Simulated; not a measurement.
Reactions of C₃H₅ClO, SMILES `CC1OC1Cl`.

Computed with an electronic-structure code on PBE0-D4/def2-TZVP structures; ΔE is electronic, products minus reactants. CCSD(T)/CBS is the MP2 limit (def2-TZVPP, def2-QZVPP) plus CCSD(T) − MP2 in def2-TZVPP, frozen cores. This one scheme is used for every species, atoms too. For atomizations the MP2-based limit and the directly extrapolated one differ by several kJ/mol either way, and by 10 to 25 for some Ge, Se and Sn compounds, so smaller differences from it don't rank the levels. Functionals use def2-TZVPP. B3LYP here is the variant with VWN-RPA as its local correlation; programs differ in this. No spin–orbit coupling; open shells (•) take unrestricted orbitals. Spin–orbit coupling would lower the free atoms: a little for C, Cl, O. Each species was taken in one conformer, which may not be the lowest.

| reaction | CCSD(T)/CBS(def2) (kcal/mol) |
| --- | --- |
| `C[C@H]1O[C@@H]1Cl` → `CO/C=C/Cl` | 3.9 |
| `C[C@H]1O[C@@H]1Cl` + HCl → `Cl[C@H]1O[C@@H]1Cl` + CH₄ | 7.2 |
| `C[C@H]1O[C@@H]1Cl` → `C=CC(O)Cl` | -9.9 |
| `C[C@H]1O[C@@H]1Cl` + H–F → `C[C@@H]1O[C@H]1F` + HCl | ? |
| `C[C@H]1O[C@@H]1Cl` + H₂ → `ClC1CO1` + CH₄ | -11.0 |
| `C[C@H]1O[C@@H]1Cl` → `ClC1CO1` + `[CH2]` (triplet) | 109.2 |
| `C[C@H]1O[C@@H]1Cl` + `NB(N)O` → `CNB(N)O` + `ClC1CO1` | 14.1 |
| `C[C@H]1O[C@@H]1Cl` → 3 C• + Cl• + 5 H• + O• | 930.2 |
| `C[C@H]1O[C@@H]1Cl` + `N=C[SiH3]` → `CC(=N)[SiH3]` + `ClC1CO1` | ? |
| `C[C@H]1O[C@@H]1Cl` + H₂ → `CC1CO1` + HCl | ? |

Task: Fill in the missing values. (Best estimate.)

Result: The calculation gave: `C[C@H]1O[C@@H]1Cl` + H–F → `C[C@@H]1O[C@H]1F` + HCl: +1.6 kcal/mol; `C[C@H]1O[C@@H]1Cl` + `N=C[SiH3]` → `CC(=N)[SiH3]` + `ClC1CO1`: -0.8 kcal/mol; `C[C@H]1O[C@@H]1Cl` + H₂ → `CC1CO1` + HCl: -16.5 kcal/mol.

Largest T1 diagnostic: 0.012, for `N=C[SiH3]`.

Wall times of runs on species here (2 to 12 atoms): CCSD(T)/def2-QZVPP single point (5 runs), 0.15 to 5.5 s each on 2 threads; MP2/def2-QZVPP single point (11 runs), 8 to 37 s each on 2 to 4 threads; PBE0-D4/def2-TZVP relaxation (16 runs), 0.15 to 43 s each on 2 to 4 threads; PBE0-D4/def2-TZVP vibrational analysis (14 runs), 0.15 s to 3.3 min each on 2 to 4 threads. They ran on various AMD EPYC, Arm Neoverse and Intel Xeon processors (where recorded). Some hosts were shared with other jobs. The program was a development build.
